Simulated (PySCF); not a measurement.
Molecule: `FP(F)[P]([GeH3])[GeH3]`, F₂Ge₂H₆P₂.

Molfile (atoms numbered from 1):
```
F2Ge2H6P2
     RDKit          3D

 12 11  0  0  0  0  0  0  0  0999 V2000
    2.7229   -1.3784    1.2759 F   0  0  0  0  0  0  0  0  0  0  0  0
    1.1087   -1.3706    1.2835 P   0  0  0  0  0  0  0  0  0  0  0  0
    0.8594   -2.8757    0.7412 F   0  0  0  0  0  0  0  0  0  0  0  0
    0.7961   -0.3479   -0.6747 P   0  0  0  0  0  0  0  0  0  0  0  0
   -1.4976   -0.7840   -0.6220 Ge  0  0  0  0  0  4  0  0  0  0  0  0
    0.6841    1.7896    0.2573 Ge  0  0  0  0  0  4  0  0  0  0  0  0
   -2.2218    0.4210   -1.2437 H   0  0  0  0  0  0  0  0  0  0  0  0
   -1.9781   -0.9903    0.8295 H   0  0  0  0  0  0  0  0  0  0  0  0
   -1.7587   -2.0552   -1.4403 H   0  0  0  0  0  0  0  0  0  0  0  0
    0.0844    1.7571    1.6774 H   0  0  0  0  0  0  0  0  0  0  0  0
   -0.1992    2.6433   -0.6662 H   0  0  0  0  0  0  0  0  0  0  0  0
    2.1082    2.3637    0.3104 H   0  0  0  0  0  0  0  0  0  0  0  0
  1  2  1  0
  2  3  1  0
  2  4  1  0
  4  5  1  0
  4  6  1  0
  5  7  1  0
  5  8  1  0
  5  9  1  0
  6 10  1  0
  6 11  1  0
  6 12  1  0
M  END
```

Geometry PBE0-D3(BJ)/def2-SVP throughout; GIAO in PySCF 2.14.0 with density-fitted response routines, gas phase, one conformer, non-relativistic; equivalent atoms averaged; basis pcSseg-1.

**Question.** How do the shifts δ (against CFCl3, H3PO4, GeMe4, TMS at the same level) depend on the functional? (ppm; last column core-seconds on 1 thread of an AMD EPYC 9R45 96-Core, shared host; the GGAs took longer than the global hybrids here, which isn't the general rule, and the cause wasn't traced)

**Answer.** 
| functional | kind | F1/F3 | P2 | P4 | Ge5/Ge6 | H7/H8/H9/H10/H11/H12 | core-s |
| --- | --- | --- | --- | --- | --- | --- | --- |
| KT2 | GGA | -88.3 | 320.5 | -184.0 | -267.0 | 4.08 | 24 |
| KT3 | GGA | -89.2 | 315.8 | -181.9 | -249.4 | 3.90 | 24 |
| B97-D | GGA | -85.8 | 332.3 | -167.1 | -255.6 | 4.11 | 25 |
| B3LYP | global hybrid | -80.4 | 336.4 | -182.4 | -253.2 | 4.02 | 17 |
| PBE0 | global hybrid | -79.4 | 321.0 | -206.5 | -251.3 | 4.08 | 17 |
| mPW1PW91 | global hybrid | -80.5 | 323.5 | -202.5 | -248.2 | 4.08 | 18 |

**Question.** Which nucleus moves most, in ppm?

**Answer.** P4 (phosphorus bonded to 2 Ge, P): from -206.5 ppm with PBE0 to -167.1 ppm with B97-D. The smallest spread is 0.21 ppm, at H7/H8/H9/H10/H11/H12.

Relativistic effects, spin–orbit coupling among them, are left out; they matter for Ge and for the light atoms bonded to it.
